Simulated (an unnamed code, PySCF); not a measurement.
The same groups moved round the core (azulene fluoro+boryl). All species are isolated molecules in the gas phase. One relaxed conformer stands for each flexible species; it need not be the lowest. Strings in code marks are SMILES. Quantity: electronic energy of isomers of C10H8BF relative to `Bc1ccc2c(F)ccccc1-2` (H–B–C–C torsion 0°). Level 1: PBE-D3(BJ)/def2-TZVP // B3LYP-D3(BJ)/def2-SVP (PySCF). Level 2: frozen-core CCSD(T)/cc-pVDZ // B3LYP-D3(BJ)/def2-SVP (unnamed code).

```
case                                          level 1 (kcal/mol)  level 2 (kcal/mol)
--------------------------------------------  ------------------  ------------------
`Bc1c(F)cc2cccccc1-2` (H–B–C–C torsion 180°)                 0.3                 0.3
`Bc1cc(F)c2cccccc1-2` (H–B–C–C torsion 0°)                   4.1                 4.0
`Bc1ccc(F)c2cccc-2c1` (H–B–C–C torsion 0°)                   5.0                 4.6
`Bc1cc(F)cc2cccc-2c1` (H–B–C–C torsion 0°)                   7.5                 7.6
`Bc1cc2cccc(F)cc-2c1` (H–B–C–C torsion 0°)                   8.5                 8.4
`Bc1ccc2cc(F)cc-2cc1` (H–B–C–C torsion 0°)                   9.6                 9.3
`Bc1ccc(F)cc2cccc1-2` (H–B–C–C torsion 180°)                12.8            withheld
`Bc1c(F)cccc2cccc1-2` (H–B–C–C torsion 88°)                 15.3                14.1
```

### Question
Fit level 2 = a + b·x to the 7 complete rows by least squares, with x = level 1 in kcal/mol. Give a, b and the rms residual, and predict the withheld value.

### Answer
Means of the 7 rows: x̄ = 7.1857, ȳ = 6.9 kcal/mol. Σ(x − x̄)² = 135.21 and Σ(x − x̄)(y − ȳ) = 125.83, so b = 0.931 and a = ȳ − b·x̄ = 0.21 kcal/mol. The rms residual is 0.27 kcal/mol. At x = 12.8 the line gives 12.1 kcal/mol. The run for `Bc1ccc(F)cc2cccc1-2` (H–B–C–C torsion 180°) gave 12.2 kcal/mol, so the line is off by 0.1 kcal/mol, within twice the rms residual.

Codes: unnamed code, PySCF.
